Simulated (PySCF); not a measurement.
Input for PySCF:
```python
from pyscf import gto, scf, dft

mol = gto.M(
    atom='''
C     0.001404   -0.018997    0.109188
C     0.016848   -0.227990    1.310390
C    -0.015720    0.212717   -1.222609
H     0.030126   -0.407665    2.343087
H     0.899848    0.246266   -1.784816
H    -0.945169    0.367019   -1.740084
''',
    basis='pcseg-1',
    charge=0,
    spin=1,
    verbose=4,
)

mf = dft.UKS(mol)
mf.xc = 'b3lyp'
mf.kernel()
```

Question: What does this run give for the HOMO energy, total energy, nuclear repulsion energy, dipole moment?

Answer: 
```yaml
HOMO energy: -6.01 eV
total_energy: -115.9843 Eh
nuclear_repulsion_energy: 53.8286 Eh
dipole_moment: 0.07 D
```

These values belong to the state on which the SCF converged, which isn't shown to be the lowest.
